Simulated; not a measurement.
Results of a calculation; reference values are marked as such.
All-electron atom: Rg I in [Rn] 5f14 6d10 7p1 (a chosen configuration; the ground configuration is not known).

Level of theory: scalar-relativistic Kohn-Sham, HCTH/407, spin-polarised, spherical densities, point nucleus; open shells are filled with parallel spins first (spin-orbit coupling, left out, can overturn this in heavy ions) (a radial shooting solver on a logarithmic mesh with Libxc functionals).

Energy parts (eV):
total: -1250198.09
kinetic: 1671190.73
electron-nucleus: -3348630.92
Hartree: 446123.43
exchange-correlation: -18881.33

Orbitals (lengths in bohr, moments of r in powers of bohr; r(max) is where P^2 peaks):
orbital  occ.  eigenvalue (eV)      <r^2>    r(max)
1s up       1        -188894.8  0.0001432  0.005329
1s down     1        -188894.8  0.0001432  0.005329
2s up       1        -38313.77   0.002087   0.03467
2s down     1        -38313.77   0.002087   0.03467
2p up       3        -28749.11   0.002181   0.03225
2p down     3        -28749.10   0.002181   0.03225
3s up       1        -10235.97    0.01361    0.1004
3s down     1        -10235.97    0.01361    0.1004
3p up       3        -7686.380    0.01639    0.1093
3p down     3        -7686.378    0.01639    0.1093
3d up       5        -6156.350    0.01398   0.09046
3d down     5        -6156.348    0.01398   0.09046
4s up       1        -2905.460    0.06088    0.2228
4s down     1        -2905.457    0.06088    0.2228
4p up       3        -2082.134    0.07740    0.2499
4p down     3        -2082.131    0.07740    0.2499
4d up       5        -1499.686    0.08344    0.2525
4d down     5        -1499.683    0.08344    0.2525
4f up       7        -954.3310    0.07557    0.2128
4f down     7        -954.3283    0.07557    0.2128
5s up       1        -744.4119     0.2357    0.4445
5s down     1        -744.4070     0.2357    0.4445
5p up       3        -471.6768     0.3183    0.5106
5p down     3        -471.6720     0.3183    0.5106
5d up       5        -260.5390     0.4101    0.5619
5d down     5        -260.5319     0.4100    0.5619
6s up       1        -130.9589     0.9939    0.8855
6s down     1        -130.9452     0.9941    0.8855
5f up       7         -67.0170     0.6168    0.6244
5f down     7         -67.0074     0.6168    0.6244
6p up       3         -59.2675      1.601     1.083
6p down     3         -59.2673      1.600     1.083
6d up       5          -9.0192      3.845     1.434
6d down     5          -8.9104      3.891     1.432
7p up       1          -2.0257      22.84     3.401

The highest occupied level is 7p up at -2.026 eV. The density falls to 0.001 e/bohr^3 at r = 4.72 bohr.

Empty levels of this run are not shown, since the potential may be unsettled where no density lies.

Timing: the run behind this took 0.5 s of wall time on one thread (processor not recorded).
